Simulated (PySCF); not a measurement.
**C2H7ClSi2: core ionisation energies**

C2H7ClSi2.
Z-matrix (Å and degrees, PBE0-D3(BJ)/def2-SVP geometry), rows numbered from 1:
```
Cl
Si  1  2.0749
C   2  1.8906  1  112.66
Si  3  1.9101  2   87.78  1   113.31
C   2  1.8910  1  111.84  3   102.93
H   2  1.4914  1  107.47  3  -128.71
H   3  1.1003  2  115.27  1    -4.04
H   3  1.1015  2  114.02  1  -130.16
H   4  1.4935  3  113.50  2  -115.01
H   4  1.4946  3  113.93  2   118.84
H   5  1.1002  2  114.88  1     3.16
H   5  1.1014  2  114.27  1   129.24
```

Level of theory: delta-SCF UKS SCAN, pcX-2 on the ionised atom, pcseg-1 elsewhere, spin-free X2C in PySCF. These are vertical core ionisation energies against the vacuum level, from separate self-consistent calculations with and without the core hole.

**Question.** What binding energy does each computed site have?

**Answer.** 
```tsv
atom(s)	environment	level	binding energy (eV)	2p1/2 (eV)	above the level's lowest (eV)	count
Si4	SiH2 silicon	Si 2p3/2	106.74	107.37	0.00	1
Si2	chlorine-bound silicon	Si 2p3/2	107.41	108.04	+0.67	1
Cl1	silicon-bound chlorine	Cl 2p3/2	205.65	207.31	0.00	1
C3/C5	sp3 carbon bound to silicon	C 1s	289.81	–	0.00	2
Si4	SiH2 silicon	Si 1s	1846.55	–	0.00	1
Si2	chlorine-bound silicon	Si 1s	1847.33	–	+0.78	1
Cl1	silicon-bound chlorine	Cl 1s	2828.26	–	0.00	1
```

Lowest listed Si 1s: Si4, bonded to 2 C and 2 H. Highest, 0.78 eV above it: Si2, bonded to Cl, 2 C and H. Summing the Pauling electronegativity differences to the bonded atoms, each weighted by its formal bond order, gives +1.90 for the lowest site and +2.86 for the highest.

The listed Si 2p3/2 values span 0.67 eV, from Si4 (bonded to 2 C and 2 H) to Si2 (bonded to Cl, 2 C and H). Summing the Pauling electronegativity differences to the bonded atoms, each weighted by its formal bond order, gives +1.90 for the lowest site and +2.86 for the highest.

**Question.** Which photon energy gives electrons from Cl 1s of Cl1 a kinetic energy of 20 eV, and what is their de Broglie wavelength?

**Answer.** hν = 2828.26 + 20 = 2848.26 eV, recoil neglected; λ = 12.264 Å/√(E/eV) = 2.74 Å.

**Question.** Express the binding energy of Cl 1s of Cl1 in atomic units and per mole.

**Answer.** 2828.26 eV = 103.9366 Eh = 272886 kJ/mol.

The first atom of each set that the bonding makes equivalent was ionised and stands for the set. The 2p values aren't plain energy differences: one relaxed spin-free 2p hole is combined with a matrix within the shell (ground-state 2p orbital-energy differences and spin–orbit coupling). 2p3/2, the mean of its two sublevels, lies a third of the splitting below the shell's mean and 2p1/2 two thirds above it; the statistical areas are 2:1. 2p1/2 minus 2p3/2 (ligand field included): Cl 1.65 eV, Si 0.63 eV. Isolated species at its PBE0-D3(BJ)/def2-SVP geometry, gas phase.

The PySCF run behind this (12 atoms in its input) took 38 s on one thread of Arm Neoverse V2, with a peak memory of 0.52 GiB. The host was shared, so the time is rough.
